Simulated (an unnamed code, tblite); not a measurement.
GaF3 adduct: gap (eV) at several levels, gas phase, relaxed structures; the unnamed code, xTB through tblite. Core potentials for Te in the def2 sets, no spin–orbit coupling. The structures are stationary points that may keep the symmetry of their start.

| species | state | geometry | GFN1-xTB | GFN2-xTB | PBE-D4/def2-SVP | PBE-D4/def2-TZVP | PBE0-D4/def2-TZVP |
| --- | --- | --- | --- | --- | --- | --- | --- |
| Ga(H2O)F3 (GaOF3H2) | singlet | PBE-D4/def2-SVP | 5.65 | 5.21 | 6.33 | 6.47 | 9.56 |
| Ga(H2S)F3 (GaH2SF3) | singlet | PBE-D4/def2-SVP | 5.62 | 4.92 | 6.29 | 6.10 | 8.65 |
| Ga(NH3)F3 (GaNF3H3) | singlet | PBE-D4/def2-SVP | 5.92 | 5.66 | 6.38 | 6.49 | 9.48 |
| Ga(PH3)F3 (GaPH3F3) | singlet | PBE0-D4/def2-SVP | 5.81 | 5.71 | 6.46 | 6.38 | 8.86 |
| Ga(OMe2)F3 (C2H6F3GaO) | singlet | PBE-D4/def2-SVP | 5.86 | 5.27 | 6.40 | 6.27 | 9.03 |
| Ga(TeMe2)F3 (C2H6F3GaTe) | singlet | PBE-D4/def2-SVP | 4.15 | 4.23 | 4.46 | 4.41 | 6.42 |
| Ga(py)F3 (C5H5F3GaN) | singlet | r2SCAN-D4/def2-SVP | 3.72 | 3.61 | 4.16 | 4.51 | 6.49 |
| Ga(NMe3)F3 (C3H9F3GaN) | singlet | PBE-D4/def2-SVP | 5.46 | 5.55 | 6.54 | 6.40 | 8.92 |
| Ga(IMe)F3 (C5H8F3GaN2) | singlet | PBE-D4/def2-SVP | 4.41 | 4.36 | 5.13 | 5.10 | 7.12 |

Question: Estimate the column for PBE0-D4/def2-SVP.

Answer: Ga(H2O)F3 (GaOF3H2) 9.51; Ga(H2S)F3 (GaH2SF3) 8.97; Ga(NH3)F3 (GaNF3H3) 9.50; Ga(PH3)F3 (GaPH3F3) 9.03; Ga(OMe2)F3 (C2H6F3GaO) 9.21; Ga(TeMe2)F3 (C2H6F3GaTe) 6.52; Ga(py)F3 (C5H5F3GaN) 6.57; Ga(NMe3)F3 (C3H9F3GaN) 9.15; Ga(IMe)F3 (C5H8F3GaN2) 7.23.

Over the 9 species that have every level, the mean is 5.18 at GFN1-xTB, 4.95 at GFN2-xTB, 5.79 at PBE-D4/def2-SVP, 5.79 at PBE-D4/def2-TZVP, 8.41 at PBE0-D4/def2-SVP, 8.28 at PBE0-D4/def2-TZVP. Orbital gaps grow with the share of exact exchange and aren't one observable across functionals.

Run times: PBE0-D4/def2-SVP relaxation in the unnamed code (8 atoms), 25 s on 2 threads. The times give a sense of scale. The hosts were shared, and the unnamed code was a development build.
